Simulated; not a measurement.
Successive ionisation energies (eV) of one element, from differences of total energies of ions in their ground configurations, starting at charge 22: 550.97, 580.62, 736.72, 769.67, 802.88, 836.33, 870.03, 903.98, 1063.1, 1100.5, 1296.2, 1360.1, 1425.1, 1491.2, 1558.3, 1626.6, 1695.9, 1766.2, 1837.6, 1910.0, 1983.4, 2057.9. Method: scalar-relativistic Kohn-Sham, PBE, spin-unpolarised, spherical densities, point nucleus; computed with a radial shooting solver on a logarithmic mesh with Libxc functionals. Which element is it?

Answer. Uranium (Z = 92). The first species listed is U22+ in [Xe] 4f14 5d2, the last U43+ in [Kr] 4d10 4f3.

Cost: 23 timed runs behind this took 0.13 to 0.17 s of wall time each (median 0.13 s), on one thread (processor not recorded).
